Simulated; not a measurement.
Family: H-ended zinc-blende AlN [110] rods of face-fused cages. All species are isolated molecules in the gas phase. Each species was relaxed from one start; no search for lower structures was made at this level.

Calculation: the program with PBE-D3(BJ)/def2-SVP.

| species | LUMO (eV) | dipole moment (D) |
|---|---|---|
| Al7N7H20 rod of 2 cages | -0.92 | ? |
| Al11N11H28 rod of 4 cages | ? | 15.27 |
| Al15N15H36 rod of 6 cages | -2.42 | 30.29 |
| Al19N19H44 rod of 8 cages | -2.70 | 41.14 |
| Al23N23H52 rod of 10 cages | -2.89 | 54.44 |

Q: Complete the blanks.

A: 
- Al7N7H20 rod of 2 cages, dipole moment (D): 7.68
- Al11N11H28 rod of 4 cages, LUMO (eV): -1.57
